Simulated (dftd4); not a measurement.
Al$_{2}$Cl$_{2}$F$_{4}$, singlet, at a GFN2-xTB geometry (such geometries of metal compounds can be far from the true shape); D4 for r2scan (dftd4 4.2.0).

Here is a job for dftd4.
```
$ dftd4 mol.xyz --func r2scan --charge 0 --json dftd4.json --noedisp --grad

# file mol.xyz
8

Al     1.45964656    -0.00886966     0.00954025
Al    -1.45964656     0.00886966    -0.00954025
Cl     0.00973733     1.60173173    -0.00065421
F      2.23181311    -0.01297337     1.45524415
F      2.25063673    -0.01426459    -1.42594686
Cl    -0.00973733    -1.60173173     0.00065421
F     -2.25063673     0.01426459     1.42594686
F     -2.23181311     0.01297337    -1.45524415
```

What the program printed (banner, timings and long lists left out):

```
                    ____  _____ _____     ____  _  _
      -------------|  _ \|  ___|_   _|---|  _ \| || |------------
     |             | | | | |_    | | ___ | | | | || |_           |
     |             | |_| |  _|   | ||___|| |_| |__   _|          |
     |             |____/|_|     |_|     |____/   |_|            |
     |             ===================================           |
     |            E. Caldeweyher, S. Ehlert & S. Grimme          |
     |          Mulliken Center for Theoretical Chemistry        |
     |                    University of Bonn                     |
      -----------------------------------------------------------

Rational (Becke-Johnson) damping: r2scan-D4-ATM
---------------------
  s6         1.0000
  s8         0.6019
  s9         1.0000
  a1         0.5156
  a2         5.7734
 alp        16.0000
--------------------

Dispersion energy:      -2.5376419443930E-03 Eh

Gradient norm:           1.1745738835180E-04 Eh/a0
--------------------------------------------------
     #    Z           dE/dx      dE/dy      dE/dz
--------------------------------------------------
     1   13 Al    1.383E-05 -8.401E-08  9.036E-08
     2   13 Al   -1.383E-05  8.401E-08 -9.036E-08
     3   17 Cl    2.284E-07  3.758E-05 -1.535E-08
     4    9 F     4.372E-05 -2.547E-07  2.712E-05
     5    9 F     4.407E-05 -2.788E-07 -2.655E-05
     6   17 Cl   -2.284E-07 -3.758E-05  1.535E-08
     7    9 F    -4.407E-05  2.788E-07  2.655E-05
     8    9 F    -4.372E-05  2.547E-07 -2.712E-05
--------------------------------------------------

Virial:
--------------------------------------------------
      component           x          y          z
--------------------------------------------------
          x       8.200E-04 -3.601E-06  3.450E-06
          y      -3.601E-06  2.275E-04  5.486E-09
          z       3.450E-06  5.486E-09  2.923E-04
--------------------------------------------------

[Info] Dispersion results written to 'dftd4.txt'
[Info] JSON dump of results written to 'dftd4.json'
```
